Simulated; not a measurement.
Reactions of F₃H₃Si₂, SMILES `F[Si](F)(F)[SiH3]`.

Gas-phase electronic energies from the program, PBE0-D4/def2-TZVP geometries. CCSD(T)/CBS is the MP2 limit (def2-TZVPP, def2-QZVPP) plus CCSD(T) − MP2 in def2-TZVPP, frozen cores. This one scheme is used for every species. For Br, Ga outer-core shells are correlated without core-valence functions, which leaves a few kJ/mol of doubt a bond. Scalar relativity is left out up to krypton. Each species was taken in one conformer, which may not be the lowest.

(1) Order these by ΔE at CCSD(T)/CBS, lowest first. (Estimate.)
A. `F[Si](F)(F)[SiH3]` + `B[C@H]1C[Si@H]1Cl` → `B[Si](F)(F)[SiH3]` + `F[C@H]1C[Si@@H]1Cl`
B. `F[Si](F)(F)[SiH3]` + `[OH][Al]([OH])[Cl]` → `O[Si](F)(F)[SiH3]` + `[OH][Al]([F])[Cl]`
C. `F[Si](F)(F)[SiH3]` + `CO[SiH](Cl)C#N` → `F[Si](F)([SiH3])Cl` + `CO[SiH](F)C#N`
D. `F[Si](F)(F)[SiH3]` + `C[Si]N` → `N[Si](F)(F)[SiH3]` + `C[Si]F`
E. `F[Si](F)(F)[SiH3]` + `[OH][Ga]([OH])[Br]` → `[OH][Ga]([Br])[O][SiH3]` + `F[SiH](F)F`
F. `F[Si](F)(F)[SiH3]` + `O=CC(F)(F)[SiH3]` → `O=C[Si](F)(F)[SiH3]` + `FC(F)(F)[SiH3]`
G. `F[Si](F)(F)[SiH3]` + `CS[SiH](N)F` → `C[SiH2][Si](F)(F)F` + `N[SiH](F)S`

Largest T1 diagnostic: 0.014, for `O=C[Si](F)(F)[SiH3]`.

Results:

(1) E (-109.3 kJ/mol), G (-55.2 kJ/mol), B (-7.9 kJ/mol), C (+4.9 kJ/mol), D (+32.6 kJ/mol), F (+186.7 kJ/mol), A (+351.9 kJ/mol).

Wall-clock times of runs on species here (5 to 11 atoms): PBE0-D4/def2-TZVPP single point (22 runs), 0.9 to 8.5 s each on 2 to 4 threads; CCSD(T)/def2-TZVPP single point (22 runs), 1.7 s to 4.7 min each on 2 to 4 threads, plus one NVIDIA H100 GPU for 4 of the runs. They ran on various AMD EPYC and Arm Neoverse processors (where recorded). Some hosts and some GPUs were shared, so the times are rough. The program was a development build.
